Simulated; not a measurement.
Results of a calculation; reference values are marked as such.
Problem. Coulomb parameter of the 4d shell of the zirconium ion Zr+ in the model configuration [Kr] 4d2 5s1, as a second difference U = [E(n + 0.5) + E(n - 0.5) - 2 E(n)] / (0.5)^2 with all orbitals relaxed. "Bare": the charge of the atom changes with n. "Screened": the 5s shell takes up the change at fixed total charge, which measures U(4d,4d) + U(5s,5s) - 2 U(4d,5s). Level of theory: scalar-relativistic Kohn-Sham, PBE, spin-unpolarised, spherical densities, point nucleus (a radial shooting solver on a logarithmic mesh with Libxc functionals). Estimate both.

Solution. U(bare) = 8.841 eV, U(screened by 5s) = 0.910 eV, against the Slater integral F0(4d,4d) = 11.622 eV with frozen orbitals.

Timing: 5 timed runs behind this took 0.13 to 0.14 s of wall time each (median 0.14 s), on one thread of Intel Xeon Platinum 8375C. The hosts were shared, so the times are rough.
